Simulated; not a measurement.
Reactions of F₂H₂OSi (`O[SiH](F)F`).

Gas-phase electronic energies from the program, PBE0-D4/def2-TZVP geometries. CBS: MP2 limit from def2 TZ/QZ plus the TZ coupled-cluster correction, frozen cores. This one scheme is used for every species, atoms too. DFT in def2-TZVPP. Open shells (•) are unrestricted, without spin–orbit coupling. Spin–orbit coupling would lower the free atoms: a little for F, O, Si. def2 core potentials past Kr. For Ge, Te outer-core shells are correlated without core-valence functions, so the limit isn't a true one: a few kJ/mol of doubt a bond, and 10 to 20 or more in all where bonds break to atoms. Scalar relativity is left out up to krypton. One conformer a species, not always the lowest.

| reaction | ωB97M-V (kJ/mol) | MP2/CBS(def2) (kJ/mol) | PBE0-D4 (kJ/mol) | ωB97X-V (kJ/mol) | CCSD(T)/CBS(def2) (kJ/mol) |
| --- | --- | --- | --- | --- | --- |
| `O[SiH](F)F` + `O[SiH](O)O` → `O[SiH](O)O[SiH](O)F` + H–F | 23 | 19 | 20 | 23 | 19 |
| `O[SiH](F)F` + H₂Te → `O[SiH](F)[TeH]` + H–F | 109 | 94 | 93 | 109 | 102 |
| `O[SiH](F)F` + H• → `O[Si](F)F`• + H₂ | -13 | -11 | -21 | -13 | -18 |
| `O[SiH](F)F` + `F[SiH](F)F` → `F[SiH](F)[Si](F)(F)F` + H₂O | 161 | 165 | 142 | 153 | 158 |
| `O[SiH](F)F` → `[OH]`• + `F[SiH]F`• | 596 | 629 | 570 | 587 | 601 |
| `O[SiH](F)F` → 2 F• + 2 H• + O• + Si• | 2471 | 2586 | 2418 | 2468 | 2492 |
| `O[SiH](F)F` + `[OH]`• → `O[Si](F)F`• + H₂O | -77 | -114 | -90 | -75 | -87 |
| `O[SiH](F)F` + `C[SiH](N)O` → `C[Si@H](O)N[Si@@H](O)F` + H–F | 70 | 67 | 65 | 71 | 68 |
| `O[SiH](F)F` + `[NH2][GeH2][OH]` → `[OH][GeH2][NH][SiH](O)F` + H–F | 60 | 56 | 55 | 62 | 58 |
| `O[SiH](F)F` → F₂ + `O[SiH]` | 1029 | 1104 | 1029 | 1035 | 1052 |

Largest T1 diagnostic: 0.016, for `O[SiH]`.

Wall-clock times of runs on species here (2 to 15 atoms): PBE0-D4/def2-TZVPP single point (19 runs), 0.05 to 14 s each on 2 to 4 threads, plus one NVIDIA H100 GPU for 3 of the runs; PBE0-D4/def2-TZVP vibrational analysis (16 runs), 0.15 s to 2.5 min each on 2 to 4 threads. They ran on various AMD EPYC and Arm Neoverse processors (where recorded). Some hosts and some GPUs were shared, so the times are rough. The program was a development build.
